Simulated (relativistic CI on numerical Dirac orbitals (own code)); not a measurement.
# Ds+: computed level list

Computed by Dirac-Coulomb-Breit CI, separate exchange-only KLI orbitals for each configuration, model QED (radiative potential, 1s self-energy scaled to tabulated hydrogen-like ionisation energies), valence Slater integrals scaled by 0.85, P86 correlation energy added to each configuration (own radial code, finite nucleus).

CI space (outside the closed core [Rn] 5f14): 6d⁷7s², 6d⁸7s, 6d⁹, 6d⁷7s7p, 6d⁸7p, 6d⁶7s²7p, 6d⁷7s7d, 6d⁶7s²6f, 6d⁸7d, 6d⁸6f, 6d⁷7s8s, 6d⁸8s, 6d⁶7s²8s, 6d⁶7s²8p, 6d⁷7s8p, 6d⁶7s²7d, 6d⁶7s²9s, 6d⁷7s6f, 6d⁷7s9s, 6d⁶7s²8d, 6d⁶7s²9p, 6d⁶7s²7f, 6d⁷7s9p, 6d⁶7s²10s, 6d⁶7s²10p, 6d⁷7s7f, 6d⁷7p7d, 6d⁶7s²8f, 6d⁷7s10p, 6d⁷7s8f. Double excitations out of closed p, d and f shells are left out; levels of such configurations are missing from the list, as are those of other unlisted configurations, and high levels can miss mixing partners.

The lowest level is 6d⁷7s² ⁴F9/2, with 70 % of that term; Hund's rules for 6d⁷7s² give ⁴F with J = 9/2, in agreement.

```csv
No.,Configuration,Term,J,E (cm⁻¹),%,Next component (%)
1,6d⁷7s²,⁴F,9/2,0.0,70,25 ²G
2,6d⁷7s²,²P,3/2,3380.4,44,20 ²D
3,6d⁷7s²,²D,5/2,7246.5,41,17 ⁴F
4,6d⁸(3F)7s,⁴F,9/2,10394.9,93,5 ²G
5,6d⁷7s²,⁴F,7/2,14642.3,81,8 ²G
6,6d⁸(3F)7s,⁴F,7/2,17748.7,60,24 ²F
7,6d⁷7s²,⁴P,3/2,18779.0,29,23 ⁴F
8,6d⁸(3P)7s,⁴P,5/2,19205.2,34,27 ²D
9,6d⁷7s²,²P,1/2,19761.5,53,29 ⁴P
10,6d⁷7s²,²G,9/2,20949.7,41,28 ²H
11,6d⁷7s²,⁴P,5/2,22250.5,53,36 ⁴F
12,6d⁷7s²,⁴F,3/2,23954.4,29,28 6d⁸7s ²D
13,6d⁷7s²,²G,7/2,26205.3,44,29 ²F
14,6d⁷7s²,²H,11/2,27356.3,100,
15,6d⁸(3F)7s,⁴F,5/2,28011.7,60,14 ⁴P
16,6d⁸(3P)7s,⁴P,1/2,29961.0,72,21 ²S
17,6d⁸(3F)7s,²F,7/2,30822.8,32,28 ⁴F
18,6d⁸(3P)7s,⁴P,5/2,30937.2,27,22 6d⁷7s² ²F
19,6d⁸(3P)7s,⁴P,3/2,33620.0,62,24 ⁴F
20,6d⁶(3P)7p,⁴P°,3/2,33887.4,17,12 6d⁷7s7p ⁴P°
21,6d⁷7s²,²F,5/2,33921.9,29,25 ²D
22,6d⁷(4F)7s<5F>7p,⁶D°,9/2,33989.0,41,21 ⁴F°
23,6d⁶(3F)7p,⁴D°,7/2,34454.9,26,17 ⁶P°
24,6d⁷7s²,⁴P,3/2,35007.2,38,23 6d⁸7s ⁴P
25,6d⁶(3P)7p,⁴D°,5/2,36163.6,18,17 ²D°
26,6d⁷7s²,⁴P,1/2,36424.6,62,16 6d⁸7s ²P
27,6d⁶(5D)7p,⁴F°,9/2,38484.7,28,15 ²G°
28,6d⁸(1G)7s,²G,9/2,39609.9,48,42 6d⁷7s² ²H
29,6d⁷(4F)7s<5F>7p,⁶F°,11/2,40427.7,32,30 ⁴G°
30,6d⁷7s²,²D,3/2,40485.7,71,14 6d⁹ ²D
31,6d⁹,²D,5/2,41150.7,56,23 6d⁷7s² ²D
32,6d⁸(1D)7s,²D,5/2,43535.2,23,23 6d⁷7s² ²D
33,6d⁷(4F)7s<5F>7p,⁶F°,7/2,44536.8,28,20 ⁶D°
34,6d⁸(3F)7s,⁴F,3/2,44768.7,38,25 ²D
35,6d⁷(2P)7s<3P>7p,⁴P°,1/2,45566.6,18,17 6d⁶7s²7p ⁴P°
36,6d⁷(2D)7s<3D>7p,⁴D°,5/2,45697.1,15,14 6d⁶7s²7p ⁶D°
37,6d⁸(1G)7s,²G,9/2,46148.4,42,27 6d⁷7s² ²G
38,6d⁸(1G)7s,²G,7/2,46350.2,69,17 6d⁷7s² ²G
39,6d⁶(3P)7p,⁴D°,1/2,47266.1,30,27 ²P°
40,6d⁷(4F)7s<5F>7p,⁶G°,9/2,47325.8,21,18 ⁴G°
41,6d⁷(4P)7s<5P>7p,⁶D°,3/2,48617.4,12,11 ⁴D°
42,6d⁶(5D)7p,⁶F°,3/2,48733.0,13,13 ⁴D°
43,6d⁶(5D)7p,⁶D°,5/2,48892.1,16,13 6d⁷7s7p ⁴D°
44,6d⁸(3P)7s,²P,3/2,49395.2,33,20 6d⁷7s² ²D
45,6d⁶(5D)7p,⁶F°,7/2,49747.5,14,13 ⁶D°
```

Energies count from the lowest computed level; ° marks odd parity. Percentages are summed over parent terms; the parents shown are those of the largest component, closed shells are left out there, and <> holds an intermediate term.

The mean weight of the leading LS term, summed over parents, in these 45 levels is 41 %, and that of the leading jj configuration (from the same eigenvectors) 63 %, so jj coupling describes them better and the LS labels are nominal.

For a near-neutral ion this model can misplace configurations by up to about 10,000 cm⁻¹ (more where the count of f electrons changes) and terms by 10 to 25 % of their spread. Rates follow the energies as ν³ (E1, M1) or ν⁵ (E2), so they and the lifetimes can be off by large factors. The fine structure of a lone outer electron comes out too small, for d and f at times inverted, and misplaced configurations move strength between like terms.

LS names give the leading component of a level, which can be under half, so a name can repeat, a term be missing and a line seem to break the LS rules.

The calculation behind this needed 11 s on one thread of Arm Neoverse V1. The host was shared, so the time is rough.
